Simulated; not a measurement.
All-electron atom: U LXXI in [Ne] 3s1.5 3p6 3d4 4d0.5 (fractional occupations, a model configuration).

All-electron calculation, Dirac Kohn-Sham, BP86, spin-unpolarised, spherical densities, point nucleus; open shells are shared between the two j in proportion to 2j + 1. Program: a radial shooting solver on a logarithmic mesh with Libxc functionals.

Energy parts (hartree):
part                       energy
total                 -22587.5988
kinetic                28680.3274
electron-nucleus      -53568.5613
Hartree                 2573.4037
exchange-correlation    -272.7686

Orbitals (lengths in bohr, moments of r in powers of bohr; r(max) is where P^2 peaks):
orbital,occ.,eigenvalue (hartree),<1/r>,<r^4>,<r^2>,r(max)
1s1/2,2,-4461.474,123.1,1.950e-07,0.0002611,0.008108
2s1/2,2,-993.2542,31.28,0.00002575,0.003804,0.04838
2p1/2,2,-966.4243,31.12,0.00001470,0.002620,0.03452
2p3/2,4,-823.9251,22.94,0.00002745,0.003751,0.04338
3s1/2,1.5,-378.3394,11.95,0.0007745,0.02278,0.1333
3p1/2,2,-367.5643,11.84,0.0006409,0.02024,0.1230
3p3/2,4,-330.9698,9.631,0.0009696,0.02519,0.1392
3d3/2,1.6,-316.1672,9.491,0.0005697,0.01838,0.1059
3d5/2,2.4,-308.3689,9.046,0.0006413,0.01966,0.1101
4d3/2,0.2,-170.2812,5.046,0.009712,0.08184,0.2666
4d5/2,0.3,-167.2461,4.873,0.01051,0.08533,0.2728

The highest occupied level is 4d5/2 at -4551.0 eV. Summed over all electrons, <r^2> = 0.3223 bohr^2, which gives a Langevin (diamagnetic) susceptibility term of -0.255 x 10^-6 cm^3/mol. The density falls to 0.001 e/bohr^3 at r = 0.65 bohr.

The calculation behind this took 0.08 s of wall time on one thread (processor not recorded).
